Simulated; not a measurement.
CH6ClNSi, SMILES `C[SiH](N)Cl`. Total charge 0; spin multiplicity 1.

```xyz
10

C    -1.219    0.085   -0.703
Si    0.422   -0.478   -0.051
N     0.840    0.425    1.334
Cl    1.787   -0.300   -1.613
H    -1.488   -0.475   -1.600
H    -1.997   -0.059    0.050
H    -1.184    1.145   -0.969
H     0.460   -1.909    0.327
H     0.761    1.430    1.323
H     1.619    0.135    1.903
```

(1) List the harmonic frequencies (cm⁻¹, unscaled) at PBE0-D4/def2-TZVP. (Best estimate.)

(2) Is this a minimum?

(3) Give the ideal-gas thermochemistry at 298.15 K and 1 bar (rigid rotor, harmonic oscillator; point group C1, symmetry number 1).

(4) And at 400, 500, 600, 800 and 1000 K?

## Answers

(1) The calculation gave: 152, 184, 210, 257, 290, 445, 505, 643, 711, 764, 837, 871, 900, 930, 1280, 1444, 1447, 1586, 2246, 3054, 3138, 3148, 3598, 3689.

(2) Yes, all 24 modes are real.

(3) Zero-point energy 193.4 kJ/mol; H(298) − E = 213.2 kJ/mol; entropy 331.3 J/(mol·K), of which translation 165.7, rotation 110.5, vibration 55.1; G(298) − E = 114.4 kJ/mol.

(4) 
```
T (K)  H − E (kJ/mol)  S (J/mol/K)  G − E (kJ/mol)
  400           224.6        364.2            79.0
  500           237.5        392.9            41.1
  600           251.7        418.7             0.5
  800           283.0        463.6           -87.9
 1000           317.3        501.8          -184.5
```

Wall times of runs on this molecule (10 atoms): PBE0-D4/def2-TZVP relaxation, 21 s; PBE0-D4/def2-TZVP vibrational analysis, 95 s. They ran on one NVIDIA H100 GPU, with 2 threads of AMD EPYC 7R13. The hosts and some GPUs were shared, so the times are rough. The program was a development build.
